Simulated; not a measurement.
Basis-set extrapolation for C$_{3}$H$_{9}$ClOSi, SMILES `CC(C)O[SiH2]Cl` (PBE0-D4/def2-TZVP geometry, frozen core). Multiplicity 1, RHF reference.

```csv
,def2-TZVPP,def2-QZVPP
HF,-942.345782,-942.377260
MP2 correlation,-1.072635,-1.154248
CCSD(T) correlation,-1.181311,not run
```

Energies in hartree. Use E(X) = E(∞) + A·exp(−7.88·√X) for Hartree–Fock and E(X) = E(∞) + B·X^(−2.97) for correlation, with X = 3 and 4, and add CCSD(T) minus MP2 of the smaller set to the MP2 limit.

Question: What is the CCSD(T) energy at the basis-set limit?

Answer: HF limit: -942.377260 + (-0.031478) × 0.13774 = -942.38160. MP2 limit: -1.154248 + (-0.081613) × 0.74074 = -1.21470. Higher-order term: -1.181311 − (-1.072635) = -0.10868. Total: -943.70498 hartree, 467.0 kJ/mol below CCSD(T)/def2-TZVPP.

Wall time of a run on this molecule: PBE0-D4/def2-TZVP relaxation, 2.9 min. It ran on one NVIDIA H100 GPU, with 2 threads of AMD EPYC 7R13. Shared host and GPU; development build.
